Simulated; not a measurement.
**Relative stability**

The two ends of one reaction step of CH₆GeOS, closed shell (PBE0-D4/def2-TZVP).

A:

```json
{"atom": "Ge1", "x (Å)": "-0.3521", "y (Å)": "0.2078", "z (Å)": "1.1702"}
{"atom": "O2", "x (Å)": "-0.9208", "y (Å)": "-0.1660", "z (Å)": "-0.4674"}
{"atom": "C3", "x (Å)": "-0.0552", "y (Å)": "-0.8439", "z (Å)": "-1.3488"}
{"atom": "S4", "x (Å)": "1.4609", "y (Å)": "1.4871", "z (Å)": "1.1089"}
{"atom": "H5", "x (Å)": "0.8019", "y (Å)": "2.5597", "z (Å)": "0.6404"}
{"atom": "H6", "x (Å)": "-1.5378", "y (Å)": "0.9240", "z (Å)": "1.8195"}
{"atom": "H7", "x (Å)": "0.0966", "y (Å)": "-1.0809", "z (Å)": "1.8803"}
{"atom": "H8", "x (Å)": "0.2114", "y (Å)": "-1.8414", "z (Å)": "-0.9754"}
{"atom": "H9", "x (Å)": "0.8699", "y (Å)": "-0.2826", "z (Å)": "-1.5256"}
{"atom": "H10", "x (Å)": "-0.5747", "y (Å)": "-0.9637", "z (Å)": "-2.3019"}
```

B:

```xyz
10
angstrom
Ge -0.1044 0.4293 1.5976
O -0.4708 0.3985 -0.4921
C 0.0502 -0.6778 -1.2830
S 1.1846 2.0365 1.5619
H 0.0650 1.2035 -0.6292
H -1.5842 0.5104 2.0213
H 0.3629 -1.0445 1.6564
H -0.5356 -1.5619 -1.0418
H 1.1026 -0.8553 -1.0512
H -0.0701 -0.4385 -2.3398
```

Basis: def2-TZVPP; cores frozen in the correlated methods. Filled d shells of the heavier atoms are correlated. The def2 sets are not built for correlating such inner shells, so the correlated values are less sure here. B3LYP uses VWN-RPA correlation.

(1) Which structure is lower at CCSD(T), and by how much? (Judge from chemistry; the value comes from the calculation.)

No T1 diagnostic of these runs exceeds 0.014.

## Answers

(1) By the calculation: A, by 89.9 kJ/mol (electronic energy, against the other). By their contacts, A is CH₆GeOS ([CH3][O][GeH2][SH]) and B is CH₆GeOS ([CH3][OH][GeH2][S]).

All methods give the same order:

| method | E(B) − E(A) (kJ/mol) |
| --- | --- |
| SPW92 | 76.3 |
| PBE-D4 | 77.3 |
| BLYP-D4 | 78.8 |
| r2SCAN-D4 | 84.1 |
| B97M-V | 83.4 |
| PBE0-D4 | 83.5 |
| B3LYP-D4 | 84.0 |
| r2SCAN0-D4 | 86.7 |
| BHLYP-D4 | 90.8 |
| CAM-B3LYP-D4 | 90.6 |
| wB97X-V | 93.4 |
| wB97M-V | 85.1 |
| B2PLYP | 85.9 |
| PBE-QIDH | 88.8 |
| RPA on PBE | 92.3 |
| HF | 97.7 |
| MP2 | 88.4 |
| CCSD | 93.4 |
| CCSD(T) | 89.9 |

Labels in which every atom is bracketed show which atoms are joined, not bond orders.

For scale, one of the runs: CCSD(T)/def2-TZVPP, 236 basis functions, launched by `dft run in.yaml --threads 8 --pin off --events-out ev --progress --plain --max-ram 19148MiB`. Time: 19 s of wall clock on 8 CPU threads of an Intel Xeon 6975P-C; the host was shared. Peak host memory: 4.7 GiB.
